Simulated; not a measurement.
Reactions of GeH$_{5}$PS (`[PH2][GeH2][SH]`).

Computed with an electronic-structure code on PBE0-D4/def2-TZVP structures; ΔE is electronic, products minus reactants. CCSD(T)/CBS adds triple-zeta CCSD(T) − MP2 to the extrapolated MP2 energy (def2 sets, frozen cores). This one scheme is used for every species. Functionals use def2-TZVPP. For Ga, Ge, Se outer-core shells are correlated without core-valence functions, which leaves a few kJ/mol of doubt a bond. Scalar relativity is left out up to krypton. One conformer a species, not always the lowest. Close contacts that the SMILES don't draw, and that count in the energies: Ga···S 2.53 Å in `S[PH][GaH2]`.

```json
{"reaction": "`[PH2][GeH2][SH]` + `[AlH2][SiH3]` → `[AlH2][SiH2]P` + `[SH][GeH3]`", "MP2/CBS(def2) (eV)": "0.09", "ωB97X-V (eV)": "0.07"}
{"reaction": "`[PH2][GeH2][SH]` + SiH₄ → `[SiH3][GeH2][SH]` + PH₃", "MP2/CBS(def2) (eV)": "0.17", "ωB97X-V (eV)": "0.11"}
{"reaction": "`[PH2][GeH2][SH]` + `C[SeH]` → `C[Se]P` + `[SH][GeH3]`", "MP2/CBS(def2) (eV)": "0.06", "ωB97X-V (eV)": "0.08"}
{"reaction": "`[PH2][GeH2][SH]` + `N[SiH3]` → `[SiH3]NP` + `[SH][GeH3]`", "MP2/CBS(def2) (eV)": "0.50", "ωB97X-V (eV)": "0.42"}
{"reaction": "`[PH2][GeH2][SH]` + `[CH3][Zn][CH]=N` → `[CH3][Zn][PH2]` + `N=[CH][GeH2][SH]`", "MP2/CBS(def2) (eV)": "-0.38", "ωB97X-V (eV)": "-0.35"}
{"reaction": "`[PH2][GeH2][SH]` + `S[PH][GaH2]` → `P[PH][GaH2]` + `[SH][GeH2][SH]`", "MP2/CBS(def2) (eV)": "-0.09", "ωB97X-V (eV)": "-0.07"}
{"reaction": "`[PH2][GeH2][SH]` + `[OH][AlH2]` → `[AlH2][O]P` + `[SH][GeH3]`", "MP2/CBS(def2) (eV)": "0.48", "ωB97X-V (eV)": "0.36"}
{"reaction": "`[PH2][GeH2][SH]` + `BC#C` → `C#CBP` + `[SH][GeH3]`", "MP2/CBS(def2) (eV)": "0.01", "ωB97X-V (eV)": "-0.02"}
{"reaction": "`[PH2][GeH2][SH]` + H₂S → `[SH][GeH2][SH]` + PH₃", "MP2/CBS(def2) (eV)": "-0.21", "ωB97X-V (eV)": "-0.22"}
```

Problem. Give the CCSD(T)/CBS values in the same order. (Best estimate.)

Solution. The calculation gave: 0.08, 0.12, 0.08, 0.48, -0.38, -0.05, 0.43, -0.01, -0.20 eV.

Largest T1 diagnostic: 0.017, for `C#CBP`.

Wall times of runs on species here (3 to 9 atoms): PBE0-D4/def2-TZVPP single point (22 runs), 0.25 to 4.5 s each; wB97X-V/def2-TZVPP single point (22 runs), 0.45 to 12 s each; PBE0-D4/def2-TZVP relaxation (22 runs), 0.6 to 72 s each; CCSD(T)/def2-TZVPP single point (20 runs), 0.3 s to 1.9 min each; PBE0-D4/def2-TZVP vibrational analysis (19 runs), 2.9 s to 2.8 min each. They ran on 2 to 4 threads of various AMD EPYC, Arm Neoverse and Intel Xeon processors (where recorded). Some hosts were shared, so the times are rough. The program was a development build.
